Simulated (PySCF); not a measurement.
A PySCF script (with the pyscf-properties extension) for the NMR shieldings of SMILES C=CP(C)(=[Se])C=C, C₅H₉PSe, on a GFN2-xTB geometry:

```python
import basis_set_exchange as bse
import numpy as np
from pyscf import gto, dft
from pyscf.prop import nmr

atoms = """
C     1.983481   -1.267357    0.317719
C     1.657415   -0.055841   -0.102646
P    -0.033100    0.407759   -0.557009
C    -0.207087    2.113750    0.094032
Se   -0.388331    0.260241   -2.617104
C    -1.112407   -0.595248    0.505876
C    -2.029577   -1.391598   -0.013623
H     3.007229   -1.554033    0.497105
H     1.232207   -2.018738    0.504546
H     2.405366    0.695533   -0.327689
H    -1.216266    2.461819   -0.122106
H     0.502213    2.751705   -0.432487
H    -0.017899    2.147404    1.165111
H    -0.955710   -0.492243    1.572449
H    -2.689960   -1.993314    0.589949
H    -2.145173   -1.460895   -1.085534
"""
names = dict.fromkeys(["C", "P", "Se", "H"], "pcSseg-1")
basis = {el: gto.basis.parse(bse.get_basis(n, elements=[el], fmt="nwchem")) for el, n in names.items()}
mol = gto.M(atom=atoms, basis=basis, charge=0, verbose=0)
mf = dft.RKS(mol, xc="PBE0")
mf.grids.level = 2
mf.grids.alignment = dft.numint.BLKSIZE   # the property module wants whole blocks of grid points
mf.conv_tol = 1e-9
mf.kernel()

calc = nmr.RKS(mf)   # GIAO
C = mf.mo_coeff
Co = C[:, mf.mo_occ > 0]
resp = mf.gen_response(singlet=True, hermi=2)
def vind(x):   # induced exchange potential for any number of trial vectors
    d = np.einsum("pi,xij,qj->xpq", C, 2 * x.reshape(-1, C.shape[1], Co.shape[1]), Co, optimize=True)
    return np.einsum("xpq,pi,qj->xij", resp(d - d.transpose(0, 2, 1)), C, Co, optimize=True).ravel()
mo1, _ = nmr.rhf.solve_mo1(calc, with_cphf=vind)
sigma = calc.kernel(mo1)
for i, s in enumerate(sigma):   # ppm
    w = np.linalg.eigvalsh((s + s.T) / 2)
    print("%2d %-2s iso %8.1f  s11 %8.1f  s22 %8.1f  s33 %8.1f" % (i, mol.atom_pure_symbol(i), w.mean(), *w))
```

Question: What are the results?

Answer: 
```
 0 C  iso     52.4  s11    -64.6  s22     50.3  s33    171.4
 1 C  iso     40.7  s11    -75.9  s22     50.7  s33    147.5
 2 P  iso    286.8  s11    197.7  s22    243.5  s33    419.2
 3 C  iso    160.4  s11    145.4  s22    147.5  s33    188.4
 4 Se iso   2162.4  s11   1913.6  s22   2202.9  s33   2370.6
 5 C  iso     48.8  s11    -61.5  s22     52.1  s33    155.8
 6 C  iso     37.3  s11    -89.7  s22     25.0  s33    176.6
 7 H  iso     25.6  s11     22.8  s22     24.7  s33     29.3
 8 H  iso     25.8  s11     21.6  s22     24.2  s33     31.7
 9 H  iso     25.1  s11     22.0  s22     24.7  s33     28.5
10 H  iso     30.1  s11     26.3  s22     28.2  s33     35.6
11 H  iso     29.9  s11     25.9  s22     28.0  s33     35.7
12 H  iso     29.9  s11     25.3  s22     27.0  s33     37.5
13 H  iso     25.2  s11     23.0  s22     24.4  s33     28.0
14 H  iso     24.8  s11     22.0  s22     24.5  s33     27.9
15 H  iso     24.3  s11     20.2  s22     21.7  s33     31.0
```

These numbers come from an equivalent density-fitted implementation of the same equations, which agrees with the script to about 0.01 ppm for H and up to a few tenths of a ppm for heavy atoms, so last digits may differ.

Relativistic effects, spin–orbit coupling among them, are left out; they matter for Se and for the light atoms bonded to it.

Size and cost of the density-fitted run: 195 basis functions, of the order of 100 core-seconds.
